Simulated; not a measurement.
Cartesian coordinates in Å:
```
C -0.718 1.351 -0.063
C -0.576 -0.006 0.600
C 0.747 -0.158 1.326
O -0.778 -1.057 -0.328
Ga 0.147 -1.487 -1.768
Cl 1.875 -0.333 -2.323
H 0.089 1.517 -0.783
H -0.675 2.151 0.680
H -1.674 1.420 -0.585
H -1.386 -0.118 1.332
H 0.820 -1.149 1.780
H 1.586 -0.025 0.637
H 0.841 0.588 2.119
H -0.297 -2.695 -2.621
```

Total charge 0; spin multiplicity 1.

Problem. List the PBE0/def2-TZVPP orbital energies in eV. (An estimate is asked.)

Solution. The calculation gave: Occupied: -10147.87, -2767.10, -1253.67, -1109.87, -1109.77, -1109.73, -522.56, -279.64, -277.86, -277.85, -258.94, -197.20, -197.10, -197.08, -152.04, -105.06, -104.83, -104.73, -28.09, -24.34, -24.07, -23.99, -23.98, -23.91, -22.18, -21.48, -19.43, -16.55, -13.59, -13.30, -12.21, -12.12, -11.02, -10.89, -10.33, -10.10, -9.94, -9.30, -8.98, -8.15, -8.14. Lowest empty: -1.05, -0.32, 1.29, 1.49, 2.46, 2.64, 2.89, 3.41.
